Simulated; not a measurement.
A made-up structure of C2H4FSi (charge +1), singlet:

```xyz
8
angstrom
C -0.4036 -0.3222 -0.4848
Si -0.2930 1.4242 -0.3229
C 0.5893 -1.1878 0.6784
F -1.1735 -0.9363 -1.4082
H -0.9750 2.3855 -1.1148
H 0.5539 1.9463 0.6902
H 0.6798 -2.2675 0.7687
H 1.1760 -0.6027 1.3834
```

It is relaxed with PBE-D4/def2-SVP and then PBE0-D4/def2-TZVP. Atoms count as bonded within 1.22 times the sum of their covalent radii (H–H: 0.88 Å). The end point is not checked to be a true minimum.

Does its bonding change? (Judge from chemistry; the calculation decides.)

Computed: No: no bond forms or breaks.

Where it ends: The first stage lowers the energy by 2.16 eV in 8 steps. It ends as C₂H₄FSi ([CH2][C]([F])[SiH2]), total charge +1:
```tsv
atom	x (Å)	y (Å)	z (Å)
C1	-0.2636	-0.3944	-0.3193
Si2	-0.2354	1.4100	-0.2551
C3	0.4844	-1.0867	0.5559
F4	-1.0163	-0.9977	-1.2222
H5	-1.0292	2.2324	-1.1821
H6	0.6221	2.0208	0.7721
H7	0.4966	-2.1735	0.5520
H8	1.0951	-0.5715	1.2887
```

Labels in which every atom is bracketed show which atoms are joined, not bond orders.

For scale, one of the runs: PBE0-D4/def2-TZVP relaxation, 154 basis functions, launched by `dft run in.yaml --threads 2 --pin off --events-out ev --progress --plain --max-ram 4352MiB`. The run took about 21 s on 2 CPU threads of an Arm Neoverse V1 (shared host).
